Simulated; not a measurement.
Steps of a relaxation of C$_{2}$H$_{5}$BO$_{2}$ (`CBOC=O`) with RKS PBE0-D4/def2-TZVP.

```sh
$ dft run in.yaml --threads 2 --pin off --events-out ev --progress --plain --max-ram 4352MiB
```

```yaml
crystal:
  periodic: [false, false, false]
  atoms:
    - {symbol: C, position_ang: [-1.398450, -0.937256, 0.307902]}
    - {symbol: B, position_ang: [-0.259062, 0.129066, 0.330879]}
    - {symbol: O, position_ang: [0.676822, 0.120836, -0.698327]}
    - {symbol: C, position_ang: [1.820099, 0.883582, -0.684477]}
    - {symbol: O, position_ang: [2.399675, 1.253230, 0.301453]}
    - {symbol: H, position_ang: [-1.431426, -1.472363, 1.282413]}
    - {symbol: H, position_ang: [-1.318480, -1.676908, -0.511888]}
    - {symbol: H, position_ang: [-2.382869, -0.423551, 0.236248]}
    - {symbol: H, position_ang: [-0.172046, 0.999580, 1.177513]}
    - {symbol: H, position_ang: [2.148837, 1.072485, -1.738717]}
basis:
  gaussian: {orbitals: def2-TZVP}
hamiltonian: {xc: pbe0, dispersion: d4}
relax: {f_tol: 0.005, max_steps: 150}
```

Positions (Å) and forces (eV/Å) along the path, 13 of 14 steps:

```xyz
10
step=1 energy=-6921.9145 eV
C    -1.398   -0.937    0.308   -0.235   -0.150    0.049
B    -0.259    0.129    0.331    0.160    0.222    0.072
O     0.677    0.121   -0.698    0.402    0.395    0.268
C     1.820    0.884   -0.684    0.139    0.082    0.525
O     2.400    1.253    0.301   -0.716   -0.444   -1.187
H    -1.431   -1.472    1.282    0.035    0.233   -0.466
H    -1.318   -1.677   -0.512   -0.039    0.357    0.398
H    -2.383   -0.424    0.236    0.450   -0.241    0.012
H    -0.172    1.000    1.178   -0.031   -0.361   -0.340
H     2.149    1.072   -1.739   -0.164   -0.094    0.668
10
step=2 energy=-6921.9603 eV
C    -1.391   -0.929    0.307   -0.090   -0.037    0.023
B    -0.255    0.131    0.329    0.071    0.042    0.003
O     0.675    0.116   -0.697    0.151    0.156    0.099
C     1.806    0.876   -0.681   -0.171   -0.101   -0.046
O     2.370    1.251    0.296   -0.065   -0.043   -0.135
H    -1.419   -1.464    1.269    0.011    0.071   -0.132
H    -1.313   -1.659   -0.506   -0.003    0.101    0.105
H    -2.366   -0.423    0.237    0.133   -0.071    0.008
H    -0.164    0.988    1.166   -0.012   -0.100   -0.104
H     2.138    1.061   -1.718   -0.025   -0.018    0.179
10
step=3 energy=-6921.9636 eV
C    -1.388   -0.926    0.307    0.009   -0.004    0.008
B    -0.252    0.129    0.330   -0.029    0.018   -0.027
O     0.674    0.117   -0.696    0.040    0.054    0.018
C     1.797    0.877   -0.680   -0.047   -0.160   -0.040
O     2.361    1.250    0.296    0.013    0.054    0.030
H    -1.413   -1.462    1.262    0.000   -0.009    0.009
H    -1.311   -1.650   -0.505    0.002   -0.008   -0.010
H    -2.359   -0.422    0.240   -0.004    0.008    0.001
H    -0.163    0.984    1.159    0.009    0.000    0.012
H     2.137    1.053   -1.711    0.006    0.047   -0.001
10
step=4 energy=-6921.9637 eV
C    -1.388   -0.929    0.309    0.029    0.030   -0.006
B    -0.253    0.130    0.326   -0.008    0.006   -0.020
O     0.676    0.117   -0.698   -0.041    0.002    0.022
C     1.798    0.875   -0.680    0.012   -0.095   -0.048
O     2.359    1.250    0.298    0.023    0.052    0.046
H    -1.409   -1.470    1.260    0.009    0.000    0.024
H    -1.319   -1.649   -0.507    0.008   -0.014   -0.026
H    -2.356   -0.419    0.251   -0.029    0.002    0.000
H    -0.169    0.991    1.152    0.008   -0.010    0.003
H     2.143    1.054   -1.708   -0.012    0.028    0.005
10
step=5 energy=-6921.9613 eV rejected
C    -1.388   -0.924    0.307    0.001    0.019   -0.018
B    -0.253    0.132    0.325   -0.007   -0.051    0.023
O     0.676    0.110   -0.696    0.074   -0.058   -0.030
C     1.802    0.860   -0.678   -0.202    0.221    0.000
O     2.355    1.251    0.298    0.084   -0.075    0.026
H    -1.409   -1.457    1.262    0.000   -0.027    0.042
H    -1.309   -1.648   -0.503    0.000   -0.031   -0.031
H    -2.359   -0.423    0.240   -0.037    0.020    0.002
H    -0.158    0.983    1.155   -0.003    0.050    0.028
H     2.127    1.065   -1.707    0.091   -0.069   -0.042
10
step=6 energy=-6921.9642 eV
C    -1.389   -0.925    0.306    0.006    0.000    0.005
B    -0.255    0.133    0.325   -0.005   -0.004    0.004
O     0.677    0.113   -0.696   -0.013   -0.002    0.007
C     1.799    0.870   -0.678    0.016    0.007   -0.011
O     2.357    1.254    0.298   -0.001   -0.001    0.002
H    -1.399   -1.469    1.258    0.002    0.002   -0.004
H    -1.317   -1.643   -0.512   -0.005    0.001   -0.001
H    -2.363   -0.424    0.257    0.000   -0.004   -0.002
H    -0.168    0.991    1.152    0.001    0.002   -0.003
H     2.143    1.050   -1.707    0.000   -0.001    0.005
10
step=7 energy=-6921.9643 eV
C    -1.389   -0.925    0.306    0.003   -0.001    0.005
B    -0.258    0.136    0.323    0.002   -0.008   -0.009
O     0.677    0.112   -0.696   -0.010    0.003    0.012
C     1.800    0.868   -0.677    0.013    0.002   -0.022
O     2.360    1.247    0.300   -0.004    0.000    0.007
H    -1.393   -1.471    1.257    0.002    0.002   -0.002
H    -1.318   -1.642   -0.512   -0.005    0.001   -0.001
H    -2.365   -0.427    0.262   -0.001   -0.004   -0.002
H    -0.173    0.998    1.145   -0.001    0.006    0.006
H     2.142    1.053   -1.706    0.001   -0.001    0.005
10
step=8 energy=-6921.9643 eV
C    -1.390   -0.924    0.306    0.003    0.000    0.001
B    -0.259    0.137    0.321    0.001    0.001   -0.003
O     0.677    0.112   -0.695    0.006    0.005   -0.008
C     1.801    0.867   -0.677   -0.001   -0.002    0.023
O     2.357    1.251    0.301   -0.004   -0.002   -0.012
H    -1.385   -1.475    1.254    0.000   -0.001   -0.001
H    -1.323   -1.637   -0.517   -0.001   -0.001    0.000
H    -2.367   -0.429    0.271   -0.003    0.000    0.001
H    -0.176    1.001    1.143   -0.001    0.003    0.003
H     2.148    1.046   -1.704   -0.001   -0.002   -0.004
10
step=9 energy=-6921.9644 eV
C    -1.390   -0.924    0.305   -0.006    0.001   -0.001
B    -0.262    0.141    0.318    0.004    0.001    0.005
O     0.678    0.112   -0.694    0.004    0.002   -0.015
C     1.802    0.866   -0.675   -0.005   -0.001    0.027
O     2.355    1.251    0.303    0.001    0.001   -0.009
H    -1.373   -1.481    1.250    0.000    0.001   -0.004
H    -1.328   -1.631   -0.522    0.001    0.000    0.003
H    -2.370   -0.433    0.283    0.004   -0.002    0.002
H    -0.182    1.008    1.137   -0.002    0.000   -0.002
H     2.153    1.041   -1.702   -0.002   -0.003   -0.006
10
step=10 energy=-6921.9644 eV
C    -1.391   -0.923    0.305   -0.009   -0.001    0.002
B    -0.264    0.143    0.316   -0.004    0.008    0.005
O     0.678    0.111   -0.694    0.005   -0.004   -0.013
C     1.804    0.864   -0.674   -0.004    0.005    0.020
O     2.354    1.253    0.305    0.002   -0.001   -0.007
H    -1.361   -1.486    1.245   -0.001    0.001   -0.006
H    -1.333   -1.626   -0.528    0.001    0.001    0.004
H    -2.373   -0.437    0.296    0.010   -0.003    0.001
H    -0.188    1.014    1.131    0.001   -0.004   -0.003
H     2.158    1.034   -1.700   -0.001   -0.003   -0.003
10
step=12 energy=-6921.9644 eV
C    -1.391   -0.922    0.304   -0.005    0.000    0.001
B    -0.266    0.145    0.314    0.000   -0.002    0.008
O     0.679    0.111   -0.694    0.002   -0.005   -0.005
C     1.804    0.863   -0.673   -0.002    0.015    0.003
O     2.352    1.255    0.306    0.000   -0.005   -0.004
H    -1.357   -1.488    1.243    0.000    0.002   -0.003
H    -1.335   -1.623   -0.530    0.000    0.001    0.001
H    -2.374   -0.438    0.302    0.004   -0.002    0.000
H    -0.189    1.016    1.129   -0.001    0.000   -0.003
H     2.160    1.031   -1.699    0.002   -0.004    0.001
10
step=13 energy=-6921.9644 eV rejected
C    -1.391   -0.922    0.304    0.005   -0.002    0.004
B    -0.266    0.145    0.314   -0.007    0.001   -0.003
O     0.679    0.111   -0.694   -0.006    0.002    0.008
C     1.803    0.864   -0.672    0.025   -0.019   -0.017
O     2.350    1.258    0.306   -0.010    0.006    0.002
H    -1.353   -1.491    1.241    0.000    0.000    0.001
H    -1.338   -1.620   -0.532   -0.001    0.001   -0.002
H    -2.374   -0.438    0.307   -0.003    0.001   -0.001
H    -0.191    1.018    1.128    0.001    0.000    0.004
H     2.164    1.025   -1.698   -0.004    0.010    0.005
10
step=14 energy=-6921.9644 eV
C    -1.391   -0.922    0.304   -0.001   -0.001    0.001
B    -0.266    0.145    0.315   -0.002    0.000    0.003
O     0.679    0.111   -0.694   -0.001   -0.003   -0.001
C     1.804    0.863   -0.673    0.005    0.003   -0.001
O     2.351    1.256    0.306   -0.002   -0.001   -0.001
H    -1.356   -1.489    1.242    0.000    0.001   -0.001
H    -1.336   -1.622   -0.530    0.000    0.001    0.000
H    -2.374   -0.438    0.303    0.002   -0.001    0.000
H    -0.189    1.016    1.129    0.000    0.000    0.000
H     2.161    1.029   -1.699    0.000    0.000    0.001
```

Hardware: 2 threads of an Intel Xeon Platinum 8488C on a shared host. Wall time 38 s, peak host memory 0.4 GiB.
